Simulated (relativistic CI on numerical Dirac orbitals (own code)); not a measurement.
Radial Dirac CI calculation of Es XLV.

Command:

```sh
python run_levels.py task.json out
```

Input:

```
atom Es  Z=99  charge=44  electrons=55
nucleus A=252  rms_radius_fm=585.0477
hamiltonian dirac-coulomb  breit=on  qed=on  c_scale=1
orbitals kli  potential=per-configuration
slater_scale 1
correlation none
mixing on
grid step=0.0125 r_max=3.3
scf mixing=0.4 start=green max_iterations=63 tolerance=2e-08 node_fill=0.05
configurations
  [Kr] 4d10 4f9
  [Ar] 3d10 4s 4p6 4d10 4f10
  [Ar] 3d10 4p6 4d10 4f11
end
```

Output:

```
SCF 1: [Kr] 4d10 4f9
 iter      energy (Ha)   residual   last orbital (Ha)
    1    -26235.447834   8.90e+00   -155.41453
    2    -26565.708899   4.79e+00   -117.40041
    3    -26687.055287   4.00e-01    -81.96454
    4    -26688.517336   2.77e-01    -84.03928
    5    -26688.836435   7.15e-03    -82.15817
    6    -26688.836873   4.34e-03    -82.14050
    7    -26688.836490   2.73e-04    -82.10658
    8    -26688.836535   2.24e-06    -82.10851
    9    -26688.836536   3.63e-06    -82.10852
   10    -26688.836535   5.61e-09    -82.10849
SCF 2: [Ar] 3d10 4s 4p6 4d10 4f10
 iter      energy (Ha)   residual   last orbital (Ha)
    1    -26203.990138   8.96e+00   -155.41453
    2    -26543.179020   4.81e+00   -117.12771
    3    -26666.688961   4.13e-01    -81.67303
    4    -26668.277594   2.92e-01    -83.80082
    5    -26668.639991   1.46e-02    -81.88520
    6    -26668.639629   3.73e-03    -81.82149
    7    -26668.639288   2.77e-04    -81.79114
    8    -26668.639337   7.22e-06    -81.79289
    9    -26668.639339   3.97e-06    -81.79294
   10    -26668.639339   1.55e-08    -81.79291
SCF 3: [Ar] 3d10 4p6 4d10 4f11
 iter      energy (Ha)   residual   last orbital (Ha)
    1    -26172.057761   9.03e+00   -155.41453
    2    -26520.426038   4.83e+00   -116.85563
    3    -26646.075479   4.30e-01    -81.36803
    4    -26647.821642   3.09e-01    -83.58475
    5    -26648.237597   1.49e-02    -81.57540
    6    -26648.236731   9.12e-04    -81.49157
    7    -26648.236855   2.92e-04    -81.48066
    8    -26648.236913   3.95e-06    -81.48257
    9    -26648.236915   5.65e-06    -81.48260
   10    -26648.236914   2.34e-08    -81.48256
   11    -26648.236914   3.68e-10    -81.48256
orbital energies (Ha): 3d5/2 -228.7638  4p1/2 -114.5759  4p3/2 -108.4393  4d3/2 -99.2732  4d5/2 -96.5558  4s -101.4627  4f5/2 -82.9319  4f7/2 -82.1085
configuration averages (Ha): Dirac-Coulomb, Breit, QED
  4s2 4f9                     -26688.836535   27.857731    9.445326
  4s 4f10                     -26668.639339   27.810073    9.415834
  4f11                        -26648.236914   27.764501    9.386569
levels: no., configuration, term, J, E (cm-1), weight
   1 4s2 4f9                4I*  15/2             0.0  0.38
   2 4s2 4f9                4F*  9/2          37230.7  0.37
   3 4s2 4f9                4G*  11/2         49533.3  0.41
   4 4s2 4f9                2P*  3/2          67184.5  0.27
   5 4s2 4f9                2D*  5/2         111812.6  0.28
   6 4s2 4f9                2F*  7/2         125778.6  0.30
   7 4s2 4f9                6H*  13/2        143861.5  0.58
   8 4s2 4f9                6H*  15/2        156908.5  0.39
   9 4s2 4f9                6F*  11/2        169186.5  0.41
  10 4s2 4f9                4F*  7/2         176465.8  0.33
  11 4s2 4f9                6F*  9/2         178509.9  0.27
  12 4s2 4f9                4K*  17/2        187865.4  0.46
  13 4s2 4f9                4M*  21/2        192543.8  0.57
  14 4s2 4f9                4L*  19/2        195556.9  0.50
lowest total energy -26653.709902 Ha
end: converged
```

Against the reference input this run has: nuclear radius 585.0477 fm. The reference run ends at -32724.154377 Ha with Breit and QED terms. The iteration limit was 63 against 150. With a changed speed of light or nuclear radius the levels are not those of the real ion, and the QED model is not rescaled. This setting is bad on purpose; its numbers may not be properties of the ion.
